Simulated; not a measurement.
Gas-phase electronic energies from the program, PBE0-D4/def2-TZVP geometries. CBS: MP2 limit from def2 TZ/QZ plus the TZ coupled-cluster correction, frozen cores. This one scheme is used for every species. Functionals use def2-TZVPP. B3LYP here is the variant with VWN-RPA as its local correlation; programs differ in this. Each species was taken in one conformer, which may not be the lowest.

Consider the ligand exchange at the Si–N bond: `CN[SiH2][AlH2]` + HCl → `[AlH2][SiH2]Cl` + CH₃NH₂.

```tsv
level	ΔE (kJ/mol)	difference from CCSD(T)/CBS
r2SCAN-D4	-60.1	-1.3
B3LYP-D4	-57.7	1.1
ωB97X-V	-59.8	-1.0
PBE0	-63.5	-4.7
B3LYP	-63.0	-4.2
HF/def2-TZVPP	-68.1	-9.3
MP2/def2-TZVPP	-57.5	1.3
CCSD(T)/def2-TZVPP	-54.9	3.9
SCS-MP2/def2-QZVPP	-60.1	-1.3
HF/CBS(def2)	-67.7	-8.9
CCSD(T)/CBS	-58.8	0
```

Largest T1 diagnostic among the species: 0.011.

The D4 term adds +5.3 kJ/mol with B3LYP and +3.2 kJ/mol with PBE0; it sums over pairs of atoms, weighted by their polarisabilities, and B3LYP, whose exchange is more repulsive, gets the larger term. In def2-TZVPP, CCSD(T) changes the Hartree–Fock value by +13.2 kJ/mol (the triples alone add +1.2 kJ/mol) and MP2 changes it by +10.5 kJ/mol.

CCSD(T)/CBS has its own doubt, a few kJ/mol and more with outer-core shells, so smaller differences from it don't rank the levels.

Wall times of runs on species here (2 to 12 atoms): CCSD(T)/def2-QZVPP single point, 0.95 s on 2 threads; PBE0-D4/def2-TZVP relaxation (4 runs), 0.65 to 58 s each on 2 to 4 threads. The processor was Arm Neoverse V1 (where recorded). Some hosts were shared, and the program was a development build.
